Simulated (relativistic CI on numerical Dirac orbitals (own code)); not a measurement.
Method of calculation: Dirac-Coulomb-Breit CI, KLI orbitals optimised for each configuration, QED by a radiative potential, unscaled Slater integrals (own radial code, finite nucleus).

The strongest absorption lines from the ground level of an ion, among the configurations computed and to levels below about 9240 eV (vacuum wavelength in Å, gf): 1.3705 (0.22), 1.6264 (0.065), 1.8746 (1.3), 1.9251 (0.14), 1.9844 (4.3), 2.1168 (4.3), 2.4739 (0.83), 2.7226 (0.27).

Task: Which ion is it?
A. Rg81+
B. Rg85+
C. Rg83+
D. Rf76+

Result: C. Rg83+ has 28 electrons and the ground level 3p6.3d10 1S_0; the strongest line goes to 3p6.3d9.4f 1P°_1. The pattern of lines fixes the number of electrons, and along that sequence the line energies rise steadily with the charge (about as its square where n changes within one kind of shell, about linearly where n is kept but much faster in heavy ions where fine structure, which grows about as Z⁴, sets the gap, and irregularly where shells cross), which fixes Z. Configurations outside the model, such as inner-shell arrays, can give stronger lines. At this charge energies of transitions that change n are usually good to better than 1 %, and those within a shell (Δn = 0) to a few per cent.

LS names give the leading component of a level, which can be under half, so a name can repeat, a term be missing and a line seem to break the LS rules.

Run time: the run behind this needed 0.75 s (wall time) on one thread (processor not recorded).
